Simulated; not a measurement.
Species: Pr28+. Configuration: [Ar] 3d10 4s2 4p1 (the NIST ground configuration).

Method: scalar-relativistic Kohn-Sham, exchange-only r2SCAN, spin-polarised, spherical densities, finite nucleus; open shells are filled with parallel spins first (spin-orbit coupling, left out, can overturn this in heavy ions); meta-GGA in the generalised Kohn-Sham scheme; Fermi nuclear charge, rms radius 4.8919 fm; computed with a radial shooting solver on a logarithmic mesh with Libxc functionals.

Energy parts (Ry):
total: -17681.2398
kinetic: 18827.8158
electron-nucleus: -40585.2889
Hartree: 4437.1629
exchange: -360.9297

Orbitals (lengths in bohr, moments of r in powers of bohr):
orbital,occ.,eigenvalue (Ry),<1/r>
1s up,1,-3149.941,64.68
1s down,1,-3149.867,64.68
2s up,1,-566.8796,14.97
2s down,1,-566.8621,14.97
2p up,3,-514.6397,14.13
2p down,3,-514.5880,14.13
3s up,1,-174.0987,5.531
3s down,1,-174.0518,5.529
3p up,3,-157.3809,5.236
3p down,3,-157.3172,5.236
3d up,5,-134.3817,4.973
3d down,5,-134.3131,4.973
4s up,1,-79.02624,2.596
4s down,1,-78.52135,2.599
4p up,1,-72.79116,2.470
4p down,0,-72.29599,2.473

The highest occupied level is 4p up at -990.37 eV. The density falls to 0.001 e/bohr^3 at r = 1.27 bohr.

Run on one thread of a shared host, so times are rough (Intel(R) Xeon(R) Platinum 8375C CPU @ 2.90GHz): 0.12 s of CPU time, 0.12 s wall, 10 iterations on 2189 mesh points.
